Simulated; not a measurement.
All-electron atom: neutral iodine in [Kr] 4d10 5s2 5p3 5d2 (not the ground configuration). Method: scalar-relativistic Kohn-Sham, TASK exchange with Perdew-Wang LDA correlation, spin-unpolarised, spherical densities, finite nucleus; meta-GGA in the generalised Kohn-Sham scheme; Fermi nuclear charge, rms radius 4.75 fm; computed with a radial shooting solver on a logarithmic mesh with Libxc functionals.

X-ray form factor f0, the Fourier transform of the density (f0(0) = 53):

sin(theta)/lambda (1/angstrom)  f0 (electrons)
0.05                                    51.241
0.1                                     48.394
0.15                                    45.382
0.2                                     42.317
0.25                                    39.420
0.3                                     36.768
0.4                                     32.103
0.5                                     28.131
0.6                                     24.835
0.8                                     20.181
1                                       17.279
1.25                                    14.557
1.5                                     12.105
2                                        8.221

Cost: the calculation behind this took 0.14 s on one thread (processor not recorded).
